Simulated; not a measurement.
Values are calculated unless marked as measured or tabulated.
Orbital eigenvalues (eV) of neutral curium, [Rn] 5f7 6d1 7s2, at several levels of relativity; Dirac values are averaged over j with weights 2j + 1. Spin-unpolarised spherical Kohn-Sham, PBEsol, point nucleus unless stated (finite: rms radius 5.8153 fm), a radial shooting solver on a logarithmic mesh with Libxc functionals. A level marked "c x" has the speed of light scaled by that factor and shares open shells by 2j + 1; other Dirac levels either fill j = l - 1/2 first or share by 2j + 1.

| shell | non-rel. | Dirac, 2j+1 shares | Dirac, low j first | Dirac, 2j+1 shares, finite nucleus | change of magnitude, last against first (%) |
|---|---|---|---|---|---|
| 4s | -1266.1 | -1633.8 | -1632.9 | -1630.6 | +28.79 |
| 4p | -1128.2 | -1262.7 | -1261.7 | -1262.7 | +11.92 |
| 4d | -870.55 | -858.39 | -857.46 | -858.54 | -1.38 |
| 4f | -511.75 | -467.71 | -466.77 | -467.82 | -8.58 |
| 5s | -278.24 | -372.36 | -371.51 | -371.51 | +33.52 |
| 5p | -223.34 | -253.32 | -252.52 | -253.34 | +13.43 |
| 5d | -126.53 | -120.33 | -119.61 | -120.38 | -4.86 |
| 6s | -39.593 | -55.773 | -55.344 | -55.612 | +40.46 |
| 6p | -24.312 | -27.134 | -26.807 | -27.147 | +11.66 |
| 5f | -14.859 | -6.6281 | -6.1168 | -6.6535 | -55.22 |
| 6d | -3.6888 | -2.0597 | -1.9264 | -2.0694 | -43.90 |
| 7s | -3.5813 | -4.5664 | -4.4779 | -4.5560 | +27.22 |

Timing: 4 timed runs behind this took 0.15 to 0.26 s of wall time each, on one thread (processor not recorded).
